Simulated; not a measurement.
Reactions of C2H8FNOSi2, SMILES `C=C[Si](N)(F)O[SiH3]`.

Computed with an electronic-structure code on PBE0-D4/def2-TZVP structures; ΔE is electronic, products minus reactants. CBS: MP2 limit from def2 TZ/QZ plus the TZ coupled-cluster correction, frozen cores. This one scheme is used for every species. DFT in def2-TZVPP. B3LYP here is the variant with VWN-RPA as its local correlation; programs differ in this. For Ge outer-core shells are correlated without core-valence functions, which leaves a few kJ/mol of doubt a bond. Scalar relativity is left out up to krypton. Each species was taken in one conformer, which may not be the lowest.

```tsv
reaction	B3LYP-D4 (kJ/mol)	PBE0-D4 (kJ/mol)	ωB97X-V (kJ/mol)
`C=C[Si](N)(F)O[SiH3]` + `CC=N` → `C/C=N\[SiH3]` + `C=C[Si](N)(O)F`	72	66	73
`C=C[Si](N)(F)O[SiH3]` + `[OH][GeH]` → `[SiH3][O][GeH]` + `C=C[Si](N)(O)F`	13	12	12
`C=C[Si](N)(F)O[SiH3]` + `[NH2][Al]([NH2])[OH]` → `[NH2][Al]([NH2])[O][SiH3]` + `C=C[Si](N)(O)F`	-9	-11	-11
`C=C[Si](N)(F)O[SiH3]` + `[NH2][Al]([NH2])[F]` → `[NH2][Al]([F])[NH][SiH3]` + `C=C[Si](N)(O)F`	50	42	46
`C=C[Si](N)(F)O[SiH3]` + `C=CN[SiH2]Cl` → `C=CN([SiH3])[SiH2]Cl` + `C=C[Si](N)(O)F`	72	64	68
`C=C[Si](N)(F)O[SiH3]` + `BO[SiH2]S` → `BO[SiH2]S[SiH3]` + `C=C[Si](N)(O)F`	44	30	41
```

Task: Give the CCSD(T)/CBS values in the same order. (An estimate is asked.)

Result: Computed: 75, 12, -9, 46, 65, 40 kJ/mol.

Largest T1 diagnostic: 0.016, for `[OH][GeH]`.

Wall-clock times of runs on species here (4 to 15 atoms): PBE0-D4/def2-TZVPP single point (14 runs), 1.1 to 4.7 s each on 2 to 4 threads, plus one NVIDIA H100 GPU for 2 of the runs; PBE0-D4/def2-TZVP vibrational analysis (10 runs), 14 s to 3.8 min each on 2 to 4 threads. They ran on various AMD EPYC, Arm Neoverse and Intel Xeon processors (where recorded). Some hosts and some GPUs were shared, and the program was a development build.
